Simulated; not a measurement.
Reactions of C₂H₆AlClSi (`C=C(Cl)[SiH2][AlH2]`).

Program: an electronic-structure code. Geometries: PBE0-D4/def2-TZVP. ΔE: electronic, gas phase. CCSD(T)/CBS is the MP2 limit (def2-TZVPP, def2-QZVPP) plus CCSD(T) − MP2 in def2-TZVPP, frozen cores. This one scheme is used for every species. Functionals use def2-TZVPP. B3LYP here is the variant with VWN-RPA as its local correlation; programs differ in this. For Br, Ge outer-core shells are correlated without core-valence functions, which leaves a few kJ/mol of doubt a bond. Scalar relativity is left out up to krypton. One conformer a species, not always the lowest. Close contacts that the SMILES don't draw, and that count in the energies: Al···Cl 2.59 Å in `C=C(Cl)[SiH2][AlH2]`.

```tsv
reaction	B3LYP-D4 (eV)
`C=C(Cl)[SiH2][AlH2]` + H₂O → `C=C(O)Cl` + `[AlH2][SiH3]`	0.72
`C=C(Cl)[SiH2][AlH2]` + `[SiH3][O][ZnH]` → `[AlH2][SiH2][ZnH]` + `C=C(Cl)O[SiH3]`	1.06
`C=C(Cl)[SiH2][AlH2]` + H–F → `F[SiH2][AlH2]` + `C=CCl`	-1.08
`C=C(Cl)[SiH2][AlH2]` + HBr → `C=C(Cl)Br` + `[AlH2][SiH3]`	0.79
`C=C(Cl)[SiH2][AlH2]` + H₂S → `[AlH2][SiH2]S` + `C=CCl`	-0.41
`C=C(Cl)[SiH2][AlH2]` + GeH₄ → `[AlH2][SiH2][GeH3]` + `C=CCl`	-0.12
`C=C(Cl)[SiH2][AlH2]` + `CNC(C)O` → `CN[SiH2][AlH2]` + `C=C(Cl)C(C)O`	-0.29
```

Q: Give the CCSD(T)/CBS values in the same order. (Estimate.)

A: the program gave: 0.89, 1.25, -0.98, 0.85, -0.39, -0.11, -0.27 eV.

Largest T1 diagnostic: 0.016, for `[SiH3][O][ZnH]`.

Wall times of runs on species here (2 to 14 atoms): PBE0-D4/def2-TZVPP single point (19 runs), 0.15 to 14 s each on 2 to 4 threads, plus one NVIDIA H100 GPU for one of the runs; PBE0-D4/def2-TZVP vibrational analysis (14 runs), 0.8 s to 2.7 min each on 2 to 4 threads. They ran on various AMD EPYC, Arm Neoverse and Intel Xeon processors (where recorded). Some hosts and some GPUs were shared, so the times are rough. The program was a development build.
